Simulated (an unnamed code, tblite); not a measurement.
Cost and result up the ladder for GaEt2H (C4H11Ga) (16 atoms). Total charge 0; singlet. Geometry: PBE-D4/def2-SVP.

| atom | x (Å) | y (Å) | z (Å) |
| --- | --- | --- | --- |
| Ga1 | -0.2366 | 0.1997 | -0.2876 |
| C2 | 0.4713 | 1.2253 | 1.2689 |
| C3 | 0.4979 | 2.7513 | 1.1163 |
| H4 | 1.4786 | 0.8250 | 1.5206 |
| H5 | -0.1710 | 0.9296 | 2.1317 |
| H6 | 0.8446 | 3.2636 | 2.0403 |
| H7 | 1.1746 | 3.0724 | 0.2969 |
| H8 | -0.5061 | 3.1588 | 0.8744 |
| C9 | 0.1211 | -1.7504 | -0.4985 |
| C10 | -0.7764 | -2.4982 | -1.4923 |
| H11 | 0.0888 | -2.2197 | 0.5100 |
| H12 | 1.1910 | -1.8224 | -0.8058 |
| H13 | -0.4865 | -3.5658 | -1.6051 |
| H14 | -1.8409 | -2.4849 | -1.1776 |
| H15 | -0.7409 | -2.0418 | -2.5038 |
| H16 | -1.1096 | 0.9576 | -1.3883 |

The unnamed code on 2 threads of AMD EPYC 7R13 on a shared host; xTB runs through tblite. Times are rough, summed over both states, and most runs start from the orbitals of an earlier one. PBE0-D4/def2-TZVP serves as the yardstick here, not as an exact answer. The other state is a triplet.

The xTB rows come from tblite.

Run but left out: PBE-D4/def2-TZVP (triplet: an occupied level 0.03 eV above an empty one).

xTB has no spin-polarisation term.

```csv
level,functions,vertical triplet (eV),difference from PBE0-D4/def2-TZVP (eV)
GFN2-xTB,36,4.93,0.60
r2SCAN-D4/def2-TZVP,238,4.04,-0.29
GFN1-xTB,47,6.10,1.77
PBE0-D4/def2-TZVP (with forces),238,4.32,0.00
```

(1) Estimate how long each takes.

## Answers

(1) r2SCAN-D4/def2-TZVP 21 s; PBE0-D4/def2-TZVP (with forces) 28 s. On shared hardware such times vary by a factor of up to 3.
